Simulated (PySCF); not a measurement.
PySCF input (M06-2X/def2-TZVPD):

```python
from pyscf import gto, scf, dft

mol = gto.M(
    atom='''
    P    -0.00000000   -0.00000000   -0.08928302
    H     0.00000000    0.00000000    1.33924536
    ''',
    basis='def2-tzvpd',
    charge=1,
    spin=1,
    symmetry='C2v',
    verbose=4,
)

mf = dft.UKS(mol, xc='m062x').density_fit(auxbasis='def2-universal-jkfit')
mf.grids.level = 4
mf.conv_tol = 1e-9
mf.max_cycle = 100
mf.max_memory = 1500
mf.kernel()
if not mf.converged:
    mf = mf.newton()
    mf.kernel(mf.make_rdm1())
mf.analyze()
```

Output:

```
PySCF version 2.14.0

[INPUT] verbose = 4
[INPUT] num. atoms = 2
[INPUT] num. electrons = 15
[INPUT] charge = 1
[INPUT] spin (= nelec alpha-beta = 2S) = 1
[INPUT] symmetry C2v subgroup None
[INPUT] Mole.unit = angstrom
[INPUT] Symbol           X                Y                Z      unit          X                Y                Z       unit  Magmom
[INPUT]  1 P      0.000000000000   0.000000000000  -0.089283020000 AA    0.000000000000   0.000000000000  -0.168720455374 Bohr   0.0
[INPUT]  2 H      0.000000000000   0.000000000000   1.339245360000 AA    0.000000000000   0.000000000000   2.530806943995 Bohr   0.0

nuclear repulsion = 5.55652815507942
point group symmetry = Coov, use subgroup C2v
symmetry origin: [0.00000000e+00 0.00000000e+00 7.08647299e-09]
symmetry axis x: [1. 0. 0.]
symmetry axis y: [0. 1. 0.]
symmetry axis z: [0. 0. 1.]
num. orbitals of irrep A1 = 24
num. orbitals of irrep A2 = 4
num. orbitals of irrep B1 = 12
num. orbitals of irrep B2 = 12
number of shells = 20
number of NR pGTOs = 80
number of NR cGTOs = 52
basis = def2-tzvpd
ecp = {}

******** <class 'pyscf.df.df_jk.DFSymAdaptedUKS'> ********
method = DFSymAdaptedUKS
initial guess = minao
damping factor = 0
level_shift factor = 0
DIIS = <class 'pyscf.scf.diis.CDIIS'>
diis_start_cycle = 1
diis_space = 8
diis_damp = 0
SCF conv_tol = 1e-09
SCF conv_tol_grad = None
SCF max_cycles = 100
direct_scf = False
number electrons alpha = 8  beta = 7
XC library pyscf.dft.libxc version 7.1.2
    S. Lehtola, C. Steigemann, M. J. T. Oliveira, and M. A. L. Marques,  SoftwareX 7, 1–5 (2018)
XC functionals = m062x
    Y. Zhao and D. G. Truhlar,  Theor. Chem. Acc. 120, 215 (2008)
    Y. Zhao and D. G. Truhlar,  Theor. Chem. Acc. 120, 215 (2008)
radial grids:
    Treutler-Ahlrichs [JCP 102, 346 (1995); DOI:10.1063/1.469408] (M4) radial grids

becke partition: Becke, JCP 88, 2547 (1988); DOI:10.1063/1.454033
pruning grids: <function nwchem_prune>
grids dens level: 4
symmetrized grids: C2v
atomic radii adjust function: <function treutler_atomic_radii_adjust>
small_rho_cutoff = 0
Freeze 0 electrons in irreps []
    15 free electrons in irreps A1 A2 B1 B2
Set gradient conv threshold to 3.16228e-05
[...]
beta  HOMO (A1) = -0.698562440390655  LUMO (B2) = -0.419167754658986
  HOMO = -0.616697620478  LUMO = -0.436660986273  gap/eV = 4.89905
Extra cycle  E= -341.489270389851  delta_E= -2.25e-11  |g|= 1.63e-06  |ddm|= 6.18e-06
converged SCF energy = -341.489270389851  <S^2> = 0.75373511  2S+1 = 2.0037316
**** SCF Summaries ****
Total Energy =                        -341.489270389851470
Nuclear Repulsion Energy =               5.556528155079425
One-electron Energy =                 -477.526191153735681
Two-electron Energy =                  130.480392608804749
Two-electron Coulomb Energy =          153.728462734919930
DFT Exchange-Correlation Energy =      -23.248070126115174
HOMO-LUMO gap [eV] =                     4.899046351081560
Wave-function symmetry = B1
alpha occupancy for each irrep:     A1   A2   B1   B2
                                     5    0    2    1
beta  occupancy for each irrep:     A1   A2   B1   B2
                                     5    0    1    1
**** MO energy ****
alpha MO #1 (A1 #1), energy= -78.4556267432591 occ= 1
alpha MO #2 (A1 #2), energy= -7.26009771501229 occ= 1
alpha MO #3 (B1 #1), energy= -5.38096695812158 occ= 1
alpha MO #4 (B2 #1), energy= -5.37649073332697 occ= 1
alpha MO #5 (A1 #3), energy= -5.36834272480419 occ= 1
alpha MO #6 (A1 #4), energy= -1.01349382715702 occ= 1
alpha MO #7 (A1 #5), energy= -0.71349276738578 occ= 1
alpha MO #8 (B1 #2), energy= -0.616697620477547 occ= 1
alpha MO #9 (B2 #2), energy= -0.436660986272996 occ= 0
alpha MO #10 (A1 #6), energy= -0.198556465459269 occ= 0
alpha MO #11 (A1 #7), energy= -0.142156530336031 occ= 0
alpha MO #12 (B2 #3), energy= -0.0944344515753839 occ= 0
alpha MO #13 (B1 #3), energy= -0.0872762176264636 occ= 0
alpha MO #14 (A1 #8), energy= -0.0812206539090159 occ= 0
alpha MO #15 (A2 #1), energy= -0.0795599425513862 occ= 0
alpha MO #16 (A1 #9), energy= -0.0495524928507987 occ= 0
alpha MO #17 (B2 #4), energy= 0.0125523371689518 occ= 0
alpha MO #18 (A1 #10), energy= 0.0213410313321063 occ= 0
alpha MO #19 (B1 #4), energy= 0.0242171753339511 occ= 0
alpha MO #20 (B2 #5), energy= 0.112156156365657 occ= 0
alpha MO #21 (B1 #5), energy= 0.129827780720263 occ= 0
alpha MO #22 (B2 #6), energy= 0.161700164088473 occ= 0
alpha MO #23 (A2 #2), energy= 0.162440144815195 occ= 0
alpha MO #24 (A1 #11), energy= 0.166085077892884 occ= 0
alpha MO #25 (A1 #12), energy= 0.166908006788922 occ= 0
alpha MO #26 (B1 #6), energy= 0.175000990459356 occ= 0
alpha MO #27 (A1 #13), energy= 0.17643467561681 occ= 0
alpha MO #28 (A1 #14), energy= 0.368500569961956 occ= 0
alpha MO #29 (A1 #15), energy= 0.491756938178581 occ= 0
alpha MO #30 (B2 #7), energy= 0.980731040774629 occ= 0
alpha MO #31 (B1 #7), energy= 0.982718041249304 occ= 0
alpha MO #32 (B1 #8), energy= 1.00759318618461 occ= 0
alpha MO #33 (B2 #8), energy= 1.01427313287824 occ= 0
alpha MO #34 (A1 #16), energy= 1.01551233025335 occ= 0
alpha MO #35 (A2 #3), energy= 1.01630653903229 occ= 0
alpha MO #36 (A1 #17), energy= 1.03245049633679 occ= 0
alpha MO #37 (A2 #4), energy= 1.03592710748096 occ= 0
alpha MO #38 (B2 #9), energy= 1.04159962490318 occ= 0
alpha MO #39 (B1 #9), energy= 1.04247948186699 occ= 0
alpha MO #40 (A1 #18), energy= 1.05044825795702 occ= 0
alpha MO #41 (B1 #10), energy= 1.1481438674799 occ= 0
alpha MO #42 (B2 #10), energy= 1.16536247423296 occ= 0
alpha MO #43 (A1 #19), energy= 1.1753522965991 occ= 0
alpha MO #44 (A1 #20), energy= 1.3887501370157 occ= 0
alpha MO #45 (B2 #11), energy= 1.72163270537095 occ= 0
alpha MO #46 (B1 #11), energy= 1.72361996866812 occ= 0
alpha MO #47 (A1 #21), energy= 2.31689722249799 occ= 0
alpha MO #48 (A1 #22), energy= 2.46176350447005 occ= 0
alpha MO #49 (B1 #12), energy= 6.88413178257731 occ= 0
alpha MO #50 (B2 #12), energy= 6.90205878236552 occ= 0
alpha MO #51 (A1 #23), energy= 7.03642139236736 occ= 0
alpha MO #52 (A1 #24), energy= 13.4479287580689 occ= 0
beta  MO #1 (A1 #1), energy= -78.4469210822117 occ= 1
beta  MO #2 (A1 #2), energy= -7.25701011925876 occ= 1
beta  MO #3 (B2 #1), energy= -5.37408673576362 occ= 1
beta  MO #4 (A1 #3), energy= -5.36528118189631 occ= 1
beta  MO #5 (B1 #1), energy= -5.35629728208861 occ= 1
beta  MO #6 (A1 #4), energy= -0.965650879841721 occ= 1
beta  MO #7 (A1 #5), energy= -0.698562440390655 occ= 1
beta  MO #8 (B2 #2), energy= -0.419167754658986 occ= 0
beta  MO #9 (B1 #2), energy= -0.385617530353648 occ= 0
beta  MO #10 (A1 #6), energy= -0.1861815616895 occ= 0
beta  MO #11 (A1 #7), energy= -0.163373549476171 occ= 0
beta  MO #12 (B2 #3), energy= -0.100732544675863 occ= 0
beta  MO #13 (B1 #3), energy= -0.0990550156129588 occ= 0
beta  MO #14 (A1 #8), energy= -0.097395078143272 occ= 0
beta  MO #15 (A2 #1), energy= -0.0971476531295945 occ= 0
beta  MO #16 (A1 #9), energy= -0.0524560914833199 occ= 0
beta  MO #17 (B1 #4), energy= 0.000234027567397099 occ= 0
beta  MO #18 (B2 #4), energy= 0.00390459677582289 occ= 0
beta  MO #19 (A1 #10), energy= 0.0183701784971717 occ= 0
beta  MO #20 (B1 #5), energy= 0.0849442012580344 occ= 0
beta  MO #21 (B2 #5), energy= 0.0968721179581262 occ= 0
beta  MO #22 (A1 #11), energy= 0.140677073726904 occ= 0
beta  MO #23 (B2 #6), energy= 0.169834421808282 occ= 0
beta  MO #24 (A1 #12), energy= 0.175476164850322 occ= 0
beta  MO #25 (B1 #6), energy= 0.183508515184631 occ= 0
beta  MO #26 (A2 #2), energy= 0.187766747134147 occ= 0
beta  MO #27 (A1 #13), energy= 0.197760700833928 occ= 0
beta  MO #28 (A1 #14), energy= 0.375805364518367 occ= 0
beta  MO #29 (A1 #15), energy= 0.489103461244033 occ= 0
beta  MO #30 (B2 #7), energy= 0.994383787245133 occ= 0
beta  MO #31 (B1 #7), energy= 1.0136821431191 occ= 0
beta  MO #32 (A1 #16), energy= 1.03428425477719 occ= 0
beta  MO #33 (A2 #3), energy= 1.03458724593417 occ= 0
beta  MO #34 (B2 #8), energy= 1.038771705301 occ= 0
beta  MO #35 (B1 #8), energy= 1.04099468959835 occ= 0
beta  MO #36 (B2 #9), energy= 1.04866351267559 occ= 0
beta  MO #37 (A1 #17), energy= 1.05047041538587 occ= 0
beta  MO #38 (A2 #4), energy= 1.05312088535911 occ= 0
beta  MO #39 (B1 #9), energy= 1.06716920886252 occ= 0
beta  MO #40 (A1 #18), energy= 1.06723396823189 occ= 0
beta  MO #41 (B2 #10), energy= 1.17092043751099 occ= 0
beta  MO #42 (A1 #19), energy= 1.17558822109284 occ= 0
beta  MO #43 (B1 #10), energy= 1.20447129534471 occ= 0
beta  MO #44 (A1 #20), energy= 1.41261513222742 occ= 0
beta  MO #45 (B2 #11), energy= 1.72626991545863 occ= 0
beta  MO #46 (B1 #11), energy= 1.73477604051421 occ= 0
beta  MO #47 (A1 #21), energy= 2.34074427547012 occ= 0
beta  MO #48 (A1 #22), energy= 2.47147469466296 occ= 0
beta  MO #49 (B2 #12), energy= 6.91971319658403 occ= 0
beta  MO #50 (B1 #12), energy= 6.94910209997669 occ= 0
```
